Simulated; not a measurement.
Consider the formal exchange of groups at the Si–C bond: `NC[SiH3]` + `C[O][Hf]([Cl])([Cl])[Cl]` → `[SiH3][O][Hf]([Cl])([Cl])[Cl]` + `CCN`.

Calculated with an electronic-structure code (gas phase, PBE0-D4/def2-TZVP geometries, no zero-point term in ΔE). CBS: MP2 limit from def2 TZ/QZ plus the TZ coupled-cluster correction, frozen cores. DFT in def2-TZVPP. def2 core potentials past Kr. For Hf outer-core shells are correlated without core-valence functions, which leaves a few kJ/mol of doubt a bond. One conformer a species, not always the lowest.

Problem. Is it downhill or uphill in electronic energy at CCSD(T)/CBS, and by how much? (Estimate.)

Solution. The program gave: Downhill: ΔE = -175.0 kJ/mol.

Problem. What do these levels give: PBE0-D4, ωB97X-V, r2SCANh, CCSD/def2-SVP, MP2/def2-TZVPP, CCSD/def2-TZVPP? (Estimate.)

Solution. Computed: PBE0-D4 -162.4, ωB97X-V -166.8, r2SCANh -170.0, CCSD/def2-SVP -164.7, MP2/def2-TZVPP -178.9, CCSD/def2-TZVPP -175.9 kJ/mol.

Largest T1 diagnostic among the species: 0.014.

Leaving LDA and LC-ωPBE aside and taking each functional with its dispersion term where it has one, the values, not all of them listed here, spread over 22.1 kJ/mol, from BHLYP-D4 to revPBE-D4. At CCSD(T), def2-SVP lies +12.0 kJ/mol from the extrapolated value and def2-TZVPP +1.3 kJ/mol.

Wall times of runs on species here: PBE0-D4/def2-TZVP vibrational analysis (3 runs), 47 to 87 s each. They ran on 2 threads of AMD EPYC 7R13 or Arm Neoverse V2 (where recorded), plus one NVIDIA H100 GPU for one of the runs. Some shared hosts and GPUs; development build.
